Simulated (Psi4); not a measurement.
selenium dioxide (O2Se), singlet, geometry from GFN2-xTB; CAM-B3LYP/6-311G** in Psi4 1.11.

Starting point, a job that works:

Input for Psi4:
```
memory 2 GB

molecule mol {
0 1
  O    -1.308581    0.550192    0.031692
  Se    0.014599   -0.288555   -0.024170
  O     1.246535    0.676168    0.071032
}

set basis 6-311g**
set reference rks

energy('cam-b3lyp')
print_variables()
```

It converges to -2551.98741 Eh.

Edit:
```diff
 set reference rks
+set scf_type dff
```

Q: What does the program do after this edit?

A: scf_type has a value that isn't offered. The program stops before any SCF cycle: `Fatal Error: DFF is not a valid choice`.

Edit:
```diff
 set reference rks
+set docc [26, 1]
```

Q: What does the program do after this edit?

A: docc doesn't fit the electrons and irreps. The program stops before any SCF cycle: `Fatal Error: Got 27 alpha electrons, expected 25.`.

Edit:
```diff
 0 1
-  O    -1.308581    0.550192    0.031692
-  Se    0.014599   -0.288555   -0.024170
-  O     1.246535    0.676168    0.071032
+O    -1.30858110    0.55019170    0.03169236
+O    -1.30858110    0.55019170    0.03169236
+Se    0.01459899   -0.28855533   -0.02417049
+O     1.24653537    0.67616846    0.07103224
 }
```

Q: What does the program do after this edit?

A: The line of atom 1 was pasted twice. The program stops before any SCF cycle: `qcelemental.exceptions.ValidationError: Following atoms are too close: [(0, np.int64(1), np.float64(0.0))]`.

Edit:
```diff
+symmetry d2h
 }
```

Q: What does the program do after this edit?

A: A point group was forced that the molecule lacks. The program stops before any SCF cycle: `Fatal Error: User specified point group (D2h) is not a subgroup of the highest`.
